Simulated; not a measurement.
Program: an electronic-structure code. Geometries: PBE0-D4/def2-TZVP. ΔE: electronic, gas phase. CCSD(T)/CBS is the MP2 limit (def2-TZVPP, def2-QZVPP) plus CCSD(T) − MP2 in def2-TZVPP, frozen cores. DFT in def2-TZVPP. B3LYP here is the variant with VWN-RPA as its local correlation; programs differ in this. Elements past krypton have def2 core potentials. For Sb outer-core shells are correlated without core-valence functions, which leaves a few kJ/mol of doubt a bond. One conformer a species, not always the lowest.

Consider the redistribution: `C=C=[N][SbH2]` + `B[SiH2]CS` → `SC[SiH2][SbH2]` + `BN=C=C`.

| level | ΔE (kJ/mol) | difference from CCSD(T)/CBS |
| --- | --- | --- |
| r2SCAN-D4 | -195.7 | -11.9 |
| PBE0-D4 | -196.8 | -13.0 |
| B2PLYP | -186.5 | -2.7 |
| PBE | -198.5 | -14.7 |
| PBE0 | -195.9 | -12.1 |
| B3LYP | -190.0 | -6.2 |
| HF/def2-TZVPP | -167.8 | 16.0 |
| MP2/def2-TZVPP | -186.2 | -2.4 |
| SCS-MP2/def2-TZVPP | -175.5 | 8.3 |
| CCSD/def2-TZVPP | -177.0 | 6.8 |
| HF/def2-QZVPP | -166.2 | 17.6 |
| MP2/def2-QZVPP | -188.1 | -4.3 |
| SCS-MP2/def2-QZVPP | -177.5 | 6.3 |
| HF/CBS(def2) | -165.9 | 17.9 |
| MP2/CBS(def2) | -190.5 | -6.7 |
| CCSD/CBS(def2) | -181.3 | 2.5 |
| CCSD(T)/CBS | -183.8 | 0 |

Largest T1 diagnostic among the species: 0.017.

In def2-TZVPP, CCSD(T) changes the Hartree–Fock value by −11.7 kJ/mol (the triples alone add −2.5 kJ/mol) and MP2 changes it by −18.3 kJ/mol.

CCSD(T)/CBS has its own doubt, a few kJ/mol and more with outer-core shells, so smaller differences from it don't rank the levels.

Wall times of runs on species here (8 to 11 atoms): PBE0-D4/def2-TZVPP single point (4 runs), 1.6 to 6 s each; MP2/def2-QZVPP single point (4 runs), 9.5 to 37 s each; PBE0-D4/def2-TZVP relaxation (4 runs), 13 to 78 s each; CCSD(T)/def2-TZVPP single point (4 runs), 27 s to 10 min each. They ran on 2 to 4 threads of various Arm Neoverse and Intel Xeon processors. The hosts were shared, and the program was a development build.
